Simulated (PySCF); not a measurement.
# Substituent chemical shifts

Parent skeleton `[CH3:1][CH2:2][SiH2:3][CH:4]([Cl:5])[Cl:6]`; one hydrogen on atom 1 is replaced by X. Hydrogens on one atom are averaged.

One conformer, fast rotation and ring inversion assumed for equivalent nuclei, no relativistic terms, isolated molecule. GIAO PBE0/pcSseg-1 shieldings; GFN2-xTB geometry; PySCF 2.14.

Referencing at the same level of theory: 13C, 29Si, 1H against TMS; 35Cl against HCl.

Parent (X = H): C1 9.3, C2 1.9, Si3 -25.9, C4 71.8, Cl5/Cl6 212.4, H(C1) 1.15, H(C2) 1.35, H(Si3) 4.23, H(C4) 5.70 ppm. Effects are Δδ = δ(X) − δ(H), positive for deshielding.

Known members:
```csv
X,C1,C2,Si3,C4,Cl5/Cl6,H(C1),H(C2),H(Si3),H(C4)
CH2Cl,+20.9,+4.8,-1.2,-0.2,+1.8,+0.41,+0.18,+0.05,+0.04
COOCH3,+23.7,+3.7,-22.1,+3.4,-25.5,+1.50,+0.06,+0.38,-0.32
CH2F,+19.5,+4.3,-1.1,-0.2,+1.3,+0.34,+0.16,+0.07,+0.04
NMe2,+43.8,+12.4,-38.3,+2.3,-13.8,+1.22,+0.23,-0.26,-0.57
CHCl2,+33.4,+10.0,+0.7,-1.2,-0.1,+0.75,-0.36,+0.08,-0.13
```

Four more derivatives gave (Δδ, ppm):
```json
{"compound": "1", "C1": "+20.6", "C2": "+8.5", "Si3": "-2.1", "C4": "-0.2", "Cl5/Cl6": "-0.5", "H(C1)": "+0.01", "H(C2)": "-0.06", "H(Si3)": "+0.03", "H(C4)": "+0.01"}
{"compound": "2", "C1": "+44.7", "C2": "+9.2", "Si3": "-5.4", "C4": "-1.1", "Cl5/Cl6": "-6.8", "H(C1)": "+2.26", "H(C2)": "-0.16", "H(Si3)": "-0.10", "H(C4)": "+0.71"}
{"compound": "3", "C1": "+40.1", "C2": "+17.1", "Si3": "-0.9", "C4": "+2.1", "Cl5/Cl6": "-0.7", "H(C1)": "+2.68", "H(C2)": "+0.12", "H(Si3)": "+0.06", "H(C4)": "+0.23"}
{"compound": "4", "C1": "+19.3", "C2": "+18.6", "Si3": "-5.5", "C4": "+0.6", "Cl5/Cl6": "+9.9", "H(C1)": "+1.66", "H(C2)": "+0.07", "H(Si3)": "+0.10", "H(C4)": "+0.05"}
```

**Question.** Their substituents are C(S)CH3, C2H5, Cl, SH. Which is which?

**Answer.** 1: X = C2H5 (CCCC[SiH2]C(Cl)Cl); 2: X = C(S)CH3 (CC(=S)CC[SiH2]C(Cl)Cl); 3: X = Cl (ClCC[SiH2]C(Cl)Cl); 4: X = SH (SCC[SiH2]C(Cl)Cl).

Run times: 10 timed runs behind this (PBE0/pcSseg-1 NMR shielding; inputs of 14 to 22 atoms) took 37 s to 1.9 min of wall time each (median 70 s), on one thread of Arm Neoverse N1 or Arm Neoverse V1. The hosts were shared with other jobs, which can slow a run.
